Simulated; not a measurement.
Results of a calculation; reference values are marked as such.
Species: Pa V. Configuration: [Rn] 5f1 (the NIST ground configuration). Level of theory: Dirac Kohn-Sham, LDA (Slater exchange, Perdew-Wang correlation), spin-unpolarised, spherical densities, point nucleus; open shells fill j = l - 1/2 first (a radial shooting solver on a logarithmic mesh with Libxc functionals).

Normalised radial functions P(r) = r R(r) (large component), r in bohr:

```
   r/bohr * 5d5/2, o 6s1/2 (the largest magnitude, 1.17, reaches the edge; | marks zero, & curves that meet)
 0.002069                             * o
 0.002782                             *  o
  0.00374                             *  o
 0.004988                             *  o
 0.006707                             *  o
 0.009017                             * o
  0.01203                             *o
  0.01617                             o*
  0.02174                           o |*
    0.029                         o   |  *
  0.03898                        o    |    *
  0.05241                          o  |      *
  0.07047                             |o        *
  0.09398                             |     o    *
   0.1264                             |     o*
   0.1699                           *o|
   0.2266                 *   o       |
   0.3046              *       o      |
   0.4096                         *   |    o
   0.5463                             |            o*
   0.7345                             |    o                     *
   0.9875                o            |                         *
    1.328      o                      |              *
    1.771           o                 |     *
    2.381                     o       |*
    3.201                           o *
    4.269                             &
    5.739                             &
```

5d5/2: eigenvalue -127.20 eV, 2 radial nodes at r = 0.161, 0.441 bohr, <r> = 0.916 bohr, 90 % of the charge inside 1.33 bohr. 6s1/2: eigenvalue -81.309 eV, 5 radial nodes at r = 0.0157, 0.0645, 0.166, 0.365, 0.797 bohr, <r> = 1.48 bohr, 90 % of the charge inside 2.09 bohr.

The run behind this needed 0.22 s of wall time on one thread (processor not recorded).
